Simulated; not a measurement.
The numbers below are computed, except where a source is named.
Exchange energies: the exact (Fock) value of the Kohn-Sham orbitals and density-functional approximations, as 100 (|E| - |E exact|)/|E exact|, negative where the magnitude is too small. Species: K+ [Ar]; Be3+ 1s1; Sr [Kr] 5s2; Cn [Rn] 5f14 6d10 7s2. Code: a radial shooting solver on a logarithmic mesh with Libxc functionals. Model: non-relativistic Kohn-Sham, exchange-only PBE, spin-polarised, spherical densities, point nucleus. Every spin shell is full or empty, so the densities are truly spherical. Functionals are evaluated on that one density, not self-consistently.

| functional | K+ | Be3+ | Sr | Cn |
|---|---|---|---|---|
| exact (hartree) | -32.5275 | -1.24351 | -101.839 | -595.188 |
| LDA | -7.52 | -14.18 | -5.42 | -3.28 |
| PW91 | -0.13 | -1.68 | +0.02 | +0.01 |
| OPTX | +0.11 | -0.52 | +0.92 | +2.25 |
| WC | -1.50 | -3.94 | -0.95 | -0.56 |
| AM05 | -6.64 | -10.96 | -5.01 | -3.14 |
| SOGGA | -3.38 | -6.47 | -2.50 | -1.60 |
| B86b | +0.04 | -1.03 | +0.06 | -0.05 |
| APBE | +0.53 | -0.44 | +0.42 | +0.15 |
| TPSS | +0.15 | +0.06 | -0.14 | -0.52 |
| revTPSS | -0.55 | +0.05 | -0.83 | -0.90 |
| SCAN | +0.30 | +0.06 | +0.23 | -0.06 |
| r2SCAN | +0.02 | +0.06 | -0.05 | -0.27 |
| TASK | -2.91 | +0.06 | -2.44 | -1.62 |

Time and hardware: 4 timed runs behind this took 0.05 to 0.31 s of wall time each, on one thread (processor not recorded).
